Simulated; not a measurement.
Species: Mt. Configuration: [Rn] 5f14 6d7 7s2 (a chosen configuration; the ground configuration is not known).

Method: scalar-relativistic Kohn-Sham, Wu-Cohen GGA, spin-polarised, spherical densities, finite nucleus; open shells are filled with parallel spins first (spin-orbit coupling, left out, can overturn this in heavy ions); Fermi nuclear charge, rms radius 6.02 fm (estimated from 0.836 A^(1/3) + 0.57 fm); computed with a radial shooting solver on a logarithmic mesh with Libxc functionals.

Energy parts (eV):
| part | energy |
|---|---|
| total | -1186057.57 |
| kinetic | 1533895.19 |
| electron-nucleus | -3128940.55 |
| Hartree | 426543.28 |
| exchange-correlation | -17555.49 |

Orbitals (lengths in bohr, moments of r in powers of bohr; <r^-3> diverges for s and p1/2):
| orbital | occ. | eigenvalue (eV) | <r^4> | <r^2> | <r^-3> | <r> |
|---|---|---|---|---|---|---|
| 1s down | 1 | -178456.3 | 7.407e-08 | 0.0001549 | - | 0.01033 |
| 1s up | 1 | -178456.3 | 7.407e-08 | 0.0001549 | - | 0.01033 |
| 2s up | 1 | -35839.56 | 9.191e-06 | 0.002259 | - | 0.04335 |
| 2s down | 1 | -35839.48 | 9.191e-06 | 0.002259 | - | 0.04335 |
| 2p up | 3 | -27455.35 | 0.00001057 | 0.002286 | 101800 | 0.04306 |
| 2p down | 3 | -27455.27 | 0.00001057 | 0.002286 | 101800 | 0.04306 |
| 3s up | 1 | -9526.198 | 0.0003258 | 0.01464 | - | 0.1129 |
| 3s down | 1 | -9526.166 | 0.0003258 | 0.01464 | - | 0.1129 |
| 3p up | 3 | -7279.567 | 0.0004640 | 0.01721 | 26480 | 0.1216 |
| 3p down | 3 | -7279.535 | 0.0004640 | 0.01721 | 26480 | 0.1216 |
| 3d up | 5 | -5832.291 | 0.0003715 | 0.01464 | 2420 | 0.1120 |
| 3d down | 5 | -5832.233 | 0.0003715 | 0.01464 | 2420 | 0.1120 |
| 4s up | 1 | -2672.545 | 0.006122 | 0.06557 | - | 0.2410 |
| 4s down | 1 | -2672.476 | 0.006122 | 0.06557 | - | 0.2410 |
| 4p up | 3 | -1944.626 | 0.009646 | 0.08172 | 7588 | 0.2683 |
| 4p down | 3 | -1944.564 | 0.009645 | 0.08172 | 7587 | 0.2683 |
| 4d up | 5 | -1393.535 | 0.01175 | 0.08814 | 651.4 | 0.2770 |
| 4d down | 5 | -1393.462 | 0.01175 | 0.08814 | 651.4 | 0.2770 |
| 4f up | 7 | -870.0199 | 0.01092 | 0.08040 | 152.6 | 0.2640 |
| 4f down | 7 | -869.9497 | 0.01092 | 0.08040 | 152.6 | 0.2639 |
| 5s up | 1 | -668.9992 | 0.09092 | 0.2560 | - | 0.4785 |
| 5s down | 1 | -668.8362 | 0.09093 | 0.2560 | - | 0.4785 |
| 5p up | 3 | -428.8130 | 0.1633 | 0.3404 | 2117 | 0.5508 |
| 5p down | 3 | -428.6656 | 0.1632 | 0.3404 | 2116 | 0.5508 |
| 5d up | 5 | -231.1347 | 0.2888 | 0.4427 | 158.3 | 0.6251 |
| 5d down | 5 | -230.9824 | 0.2881 | 0.4424 | 158.3 | 0.6249 |
| 6s up | 1 | -112.2774 | 1.759 | 1.116 | - | 1.000 |
| 6s down | 1 | -111.5891 | 1.735 | 1.109 | - | 0.9974 |
| 6p up | 3 | -51.1503 | 4.707 | 1.786 | 383.9 | 1.262 |
| 5f up | 7 | -50.0237 | 0.8767 | 0.7074 | 25.23 | 0.7767 |
| 6p down | 3 | -49.9005 | 4.638 | 1.772 | 389.9 | 1.256 |
| 5f down | 7 | -49.6957 | 0.8577 | 0.7017 | 25.36 | 0.7740 |
| 7s up | 1 | -8.6384 | 99.76 | 7.960 | - | 2.650 |
| 7s down | 1 | -7.4722 | 115.8 | 8.474 | - | 2.728 |
| 6d up | 5 | -6.5743 | 39.19 | 4.562 | 13.92 | 1.967 |
| 6d down | 2 | -5.0652 | 47.07 | 4.847 | 13.64 | 2.014 |

The highest occupied level is 6d down at -5.065 eV. The electron density at the nucleus is 3.072e+07 e/bohr^3 (large components only). The density falls to 0.001 e/bohr^3 at r = 4.52 bohr.

Cost: the calculation behind this took 0.39 s of wall time on one thread (processor not recorded).
